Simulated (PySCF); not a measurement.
H5NOSeSi (SMILES N[Se]O[SiH3]), singlet, geometry from GFN2-xTB; HF/6-31G, IEF-PCM(water) (PySCF).

This input is right and runs as meant.

The PySCF input:
```python
from pyscf import gto, scf, solvent

mol = gto.M(
    atom='''
Se   -0.628113    0.096688    0.808237
N    -0.733959    1.696793   -0.038259
H    -0.533220    2.496236    0.549298
H    -1.593309    1.838642   -0.552885
O     0.875316   -0.552399    0.014695
Si    1.249703   -0.871316   -1.539486
H     0.298032   -1.818388   -2.126413
H     2.578894   -1.426921   -1.320590
H     1.244768    0.363109   -2.326420
''',
    basis='6-31g',
    charge=0,
    spin=0,
    verbose=4,
)

mf = scf.RHF(mol)
mf = mf.PCM()
mf.with_solvent.method = 'IEF-PCM'
mf.with_solvent.eps = 78.3553
mf.kernel()
```

It converges to -2820.49989 Eh.

Edit:
```diff
 mf = scf.RHF(mol)
-mf = mf.PCM()
-mf.with_solvent.method = 'IEF-PCM'
-mf.with_solvent.eps = 78.3553
+mf.PCM()
 mf.kernel()
```

**Question.** What happens when this is run?

**Answer.** mf.PCM() returns a new object, which wasn't kept. The run ends without an error, but with the wrong result: -2820.48493 Eh against -2820.49989 Eh for the correct input (9.39 kcal/mol).

Edit:
```diff
 mf.with_solvent.method = 'IEF-PCM'
-mf.with_solvent.eps = 78.3553
+mf.with_solvent.eps = 'water'
 mf.kernel()
```

**Question.** What does the program do after this edit?

**Answer.** Eps was given the solvent's name. The program stops before any SCF cycle: `TypeError: unsupported operand type(s) for -: 'str' and 'float'`.
